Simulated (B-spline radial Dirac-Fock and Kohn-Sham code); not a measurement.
Compton profile of Sg⁷³⁺

System: seaborgium as Sg⁷³⁺, 1s2 2s2 2p6 3s2 3p6 3d10 4s2 4p3 (predicted ground configuration).

Level of theory: the impulse approximation on Dirac-Fock orbitals of the configuration average with a finite nucleus; a radial B-spline solver. pz is in atomic units of momentum; subshell profiles are per electron, for a selection of subshells; open shells are spread over both j values by their weights.

| pz | J total | J 3s1/2 | J 3p3/2 | J 3d3/2 | J 4p3/2 |
| --- | --- | --- | --- | --- | --- |
| 0 | 0.9035 | 0.0456 | 0.0306 | 0.0196 | 0.0537 |
| 0.61 | 0.9011 | 0.0454 | 0.0306 | 0.0196 | 0.0537 |
| 0.88 | 0.8985 | 0.0452 | 0.0306 | 0.0196 | 0.0537 |
| 1.3 | 0.8927 | 0.0448 | 0.0306 | 0.0196 | 0.0536 |
| 1.8 | 0.8828 | 0.0441 | 0.0306 | 0.0196 | 0.0534 |
| 2.6 | 0.8612 | 0.0425 | 0.0305 | 0.0196 | 0.0527 |
| 3.7 | 0.8213 | 0.0396 | 0.0304 | 0.0196 | 0.0501 |
| 5.4 | 0.7447 | 0.0339 | 0.0297 | 0.0196 | 0.0417 |
| 7.7 | 0.6376 | 0.0251 | 0.0275 | 0.0195 | 0.0254 |
| 11 | 0.5175 | 0.0140 | 0.0218 | 0.0189 | 0.00917 |
| 16 | 0.3837 | 0.00532 | 0.0113 | 0.0162 | 0.00602 |
| 23 | 0.2294 | 0.00360 | 0.00308 | 0.0103 | 0.00295 |
| 33 | 0.1130 | 0.00272 | 0.00147 | 0.00390 | 0.000531 |
| 47 | 0.04961 | 0.000721 | 0.00116 | 0.000835 | 0.000430 |
| 68 | 0.01895 | 0.000120 | 0.000393 | 9.78e-05 | 0.000160 |
| 98 | 0.007328 | 0.000102 | 7.20e-05 | 8.27e-06 | 2.92e-05 |

J(0) = 0.9035. The 4s1/2 subshell gives the largest part, 17 %.

Mean momentum ⟨p⟩ by subshell (a.u.): 1s1/2 152, 2s1/2 53.7, 2p1/2 68.6, 2p3/2 49.1, 3s1/2 26.2, 3p1/2 31.0, 3p3/2 25.3, 3d3/2 30.2, 3d5/2 28.7, 4s1/2 16.1, 4p1/2 18.0, 4p3/2 15.9.

Values without a named source are computed, but for edge energies of neutral atoms, which are taken from tables.
